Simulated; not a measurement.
input.yaml

```yaml
crystal:
  periodic: [false, false, false]
  atoms:
    - { symbol: Si, position_ang: [-0.0896, -0.4913, 0.9218] }
    - { symbol: O, position_ang: [0.8077, 1.2635, 0.3449] }
    - { symbol: O, position_ang: [-0.1295, -1.4137, -0.3357] }
    - { symbol: C, position_ang: [-0.3514, -0.2798, -1.2386] }
    - { symbol: H, position_ang: [0.325, 0.8398, -0.7769] }
    - { symbol: F, position_ang: [0.7892, -0.9611, 2.1525] }
    - { symbol: F, position_ang: [-1.4513, 0.0238, 1.5483] }
    - { symbol: H, position_ang: [1.4076, 1.7161, 0.9522] }
    - { symbol: H, position_ang: [-1.4165, -0.1361, -1.3861] }
    - { symbol: H, position_ang: [0.1089, -0.5612, -2.1823] }
magnetization:
  spin_polarized: true
basis:
  gaussian: { orbitals: "6-31G" }
hamiltonian:
  xc: r2scan
relax:
  f_tol: 0.15
  max_steps: 25
  restrain:
    - { distance: [4, 1], at: 0.97, k: 30.0 }
    - { distance: [0, 3], at: 1.87, k: 30.0 }
    - { distance: [0, 1], at: 3.07, k: 30.0 }
    - { distance: [4, 3], at: 2.37, k: 30.0 }
```

Launched with:

```bash
$ dft run input.yaml --threads 2 --pin off --max-ram 3072MiB --backend cpu --events-out ev --progress --plain --runs-dir out
```

Hardware: 2 threads of Intel(R) Xeon(R) Platinum 8488C (Sapphire Rapids), with other jobs on the host.

Problem. Roughly how long does this run take, and how much memory?

Solution. 35 s, with a peak of 0.26 GiB, for 11 ionic steps.
